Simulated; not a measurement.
Species: U III. Configuration: [Rn] 5f2.5 6d1.5 (fractional occupations, a model configuration).

Method: scalar-relativistic Kohn-Sham, LDA (Slater exchange, Perdew-Wang correlation), spin-unpolarised, spherical densities, finite nucleus; Fermi nuclear charge, rms radius 5.8571 fm; computed with a radial shooting solver on a logarithmic mesh with Libxc functionals.

Energy parts (Ry):
part                        energy
total                  -55893.5023
kinetic                 65618.5782
electron-nucleus      -141313.7835
Hartree                 20716.4599
exchange-correlation     -914.7569

Orbitals (lengths in bohr, moments of r in powers of bohr; <r^-3> diverges for s and p1/2):
[
 {"orbital": "1s", "occ.": "2", "eigenvalue (Ry)": "-8514.791", "<r^-3>": "-", "<1/r>": "122.4", "<r>": "0.01367"},
 {"orbital": "2s", "occ.": "2", "eigenvalue (Ry)": "-1593.314", "<r^-3>": "-", "<1/r>": "28.87", "<r>": "0.05737"},
 {"orbital": "2p", "occ.": "6", "eigenvalue (Ry)": "-1325.553", "<r^-3>": "47450", "<1/r>": "24.15", "<r>": "0.05341"},
 {"orbital": "3s", "occ.": "2", "eigenvalue (Ry)": "-403.1605", "<r^-3>": "-", "<1/r>": "10.65", "<r>": "0.1480"},
 {"orbital": "3p", "occ.": "6", "eigenvalue (Ry)": "-328.7858", "<r^-3>": "11510", "<1/r>": "9.316", "<r>": "0.1522"},
 {"orbital": "3d", "occ.": "10", "eigenvalue (Ry)": "-263.8891", "<r^-3>": "1280", "<1/r>": "8.646", "<r>": "0.1384"},
 {"orbital": "4s", "occ.": "2", "eigenvalue (Ry)": "-103.5223", "<r^-3>": "-", "<1/r>": "4.648", "<r>": "0.3205"},
 {"orbital": "4p", "occ.": "6", "eigenvalue (Ry)": "-79.20500", "<r^-3>": "3026", "<1/r>": "4.091", "<r>": "0.3452"},
 {"orbital": "4d", "occ.": "10", "eigenvalue (Ry)": "-54.63636", "<r^-3>": "306.7", "<1/r>": "3.696", "<r>": "0.3582"},
 {"orbital": "4f", "occ.": "14", "eigenvalue (Ry)": "-28.57666", "<r^-3>": "68.48", "<1/r>": "3.353", "<r>": "0.3546"},
 {"orbital": "5s", "occ.": "2", "eigenvalue (Ry)": "-23.92079", "<r^-3>": "-", "<1/r>": "2.100", "<r>": "0.6668"},
 {"orbital": "5p", "occ.": "6", "eigenvalue (Ry)": "-16.37117", "<r^-3>": "720.2", "<1/r>": "1.812", "<r>": "0.7507"},
 {"orbital": "5d", "occ.": "10", "eigenvalue (Ry)": "-8.41152", "<r^-3>": "59.34", "<1/r>": "1.501", "<r>": "0.8819"},
 {"orbital": "6s", "occ.": "2", "eigenvalue (Ry)": "-4.60737", "<r^-3>": "-", "<1/r>": "0.9025", "<r>": "1.461"},
 {"orbital": "6p", "occ.": "6", "eigenvalue (Ry)": "-2.76663", "<r^-3>": "119.8", "<1/r>": "0.7221", "<r>": "1.790"},
 {"orbital": "5f", "occ.": "2.5", "eigenvalue (Ry)": "-1.33851", "<r^-3>": "5.802", "<1/r>": "0.9423", "<r>": "1.412"},
 {"orbital": "6d", "occ.": "1.5", "eigenvalue (Ry)": "-1.10312", "<r^-3>": "5.355", "<1/r>": "0.4703", "<r>": "2.688"}
]

The highest occupied level is 6d at -15.009 eV. The electron density at the nucleus is 6.736e+06 e/bohr^3 (large components only). Summed over all electrons, <r^2> = 63.46 bohr^2, which gives a Langevin (diamagnetic) susceptibility term of -50.3 x 10^-6 cm^3/mol. The density falls to 0.001 e/bohr^3 at r = 4.13 bohr.

The calculation behind this took 0.23 s of wall time on one thread (processor not recorded).
